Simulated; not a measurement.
Stepwise reaction of `[CH3][Al]([CH3])[OH]` with hydrogen sulfide, as a gas-phase model of exchange steps in deposition or etching. ΔE in kJ/mol; ΔG adds harmonic PBE0-D4 terms to CCSD(T)/CBS, at 1 bar.

Gas-phase electronic energies from the program, PBE0-D4/def2-TZVP geometries. CCSD(T)/CBS adds triple-zeta CCSD(T) − MP2 to the extrapolated MP2 energy (def2 sets, frozen cores). This one scheme is used for every species. DFT in def2-TZVPP. B3LYP here is the variant with VWN-RPA as its local correlation; programs differ in this. Each species was taken in one conformer, which may not be the lowest.

| step | reaction | PBE-D4 | B3LYP-D4 | ωB97M-V | CCSD(T)/CBS | ΔG(500 K) |
| --- | --- | --- | --- | --- | --- | --- |
| 1 | `[CH3][Al]([CH3])[OH]` + H₂S → `[CH3][Al]([OH])[SH]` + CH₄ | -123.6 | -124.9 | -122.2 | -125.4 | -100.6 |

**Question.** Give the row of step 2, `[CH3][Al]([OH])[SH]` + H₂S → `[OH][Al]([SH])[SH]` + CH₄. (Estimate.)

**Answer.** Computed: 
```csv
step,reaction,PBE-D4,B3LYP-D4,ωB97M-V,CCSD(T)/CBS,ΔG(500 K)
2,`[CH3][Al]([OH])[SH]` + H₂S → `[OH][Al]([SH])[SH]` + CH₄,-108.2,-110.0,-106.8,-110.7,-91.0
```

**Question.** By hand: ΔE of the 2 steps together at CCSD(T)/CBS.

**Answer.** (-125.4) + (-110.7) = -236.1 kJ/mol, or -118.1 kJ/mol a step.

In ΔE each step is higher than the one before. All are downhill at CCSD(T)/CBS. ΔG lies between -100.6 and -91.0 kJ/mol a step. PBE-D4 differs from CCSD(T)/CBS by 1.8 to 2.5 kJ/mol a step. Isolated molecules leave out the surface, adducts and barriers. Largest T1 diagnostic: 0.012.

Wall-clock times of runs on species here (3 to 11 atoms): PBE-D4/def2-TZVPP single point (5 runs), 0.2 to 5.5 s each; PBE0-D4/def2-TZVPP single point (5 runs), 0.25 to 6.5 s each; B97M-V/def2-TZVPP single point (5 runs), 0.55 to 21 s each; wB97M-V/def2-TZVPP single point (5 runs), 0.7 to 25 s each; CCSD(T)/def2-TZVPP single point (5 runs), 0.3 s to 3.5 min each; PBE0-D4/def2-TZVP vibrational analysis (5 runs), 1.7 s to 4.7 min each. They ran on 2 threads (processor not recorded). The program was a development build.
